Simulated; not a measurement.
The numbers below are computed, except where a source is named.
Task: Ionisation of neutral nobelium, [Rn] 5f14 7s2, to No+, [Rn] 5f14 7s1, under several functionals. Non-relativistic Kohn-Sham, spin-unpolarised, spherical densities, point nucleus; a radial shooting solver on a logarithmic mesh with Libxc functionals. Known Delta-SCF values: Tao-Mo meta-GGA 5.596 eV. What does TASK exchange with Perdew-Wang LDA correlation give, and what is its highest occupied eigenvalue?

Result: 5.464 eV by Delta-SCF; the 7s eigenvalue is -3.517 eV. NIST: 6.626 eV (measured).

Beside tabulated values, note that relativity, absent from the non-relativistic runs, is large for the heavy elements, and spin-unpolarised runs miss the spin-polarisation part of the exchange energy of open shells.

Run times: 14 timed runs behind this took 0.19 to 0.23 s of wall time each (median 0.2 s), on one thread (processor not recorded).
